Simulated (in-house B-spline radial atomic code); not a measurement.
## Removing one electron from Ra8+

Closed shell [Xe] 4f14 5d10 6s2. Computed with an all-electron radial atomic-structure program (B-spline basis): Koopmans values of Dirac-Hartree-Fock plus a diagonal self-energy, in second order or with its direct term screened (direct RPA, with the hole-particle interaction, or full time-dependent Hartree-Fock), linearised in energy; no-pair Dirac-Coulomb Hamiltonian, finite nucleus. Shifts add to the Koopmans value (the ΔSCF shift is orbital relaxation alone); the final value takes TDHF screening with Breit and QED.

Command:
```bash
python run_mb.py task.json out
```
Settings (nuclear radius in fm, box in bohr, cutoff in hartree):
```
basis_form          2
Z                   88
core_configuration  [Xe] 4f14 5d10 6s2
rms_radius          5.7211
mass_number         226
speed_of_light      137.036
box_radius          8.273
lmax                7
intervals           60
virtual_cutoff      30976.0
```

Run time, properties included: 48 s on 1 thread of AMD EPYC 9R45 96-Core Processor, on a shared host.

Energies in eV:

```tsv
subshell	Koopmans	ΔSCF shift	second order	direct RPA	hole-particle	TDHF	Breit + QED	final
6s1/2	124.83	-0.297	?	?	?	?	?	?
```

What does the self-energy do to 6s1/2?

It shifts the removal energy by 2.832 eV in second order, 1.586 with direct RPA, 1.784 with the hole-particle term and 1.927 with TDHF screening (quasi-particle weight 0.983); Breit and QED add -0.214 eV. The final value is 126.55 eV, against 124 ± 2.2 eV (NIST, tabulated theory).
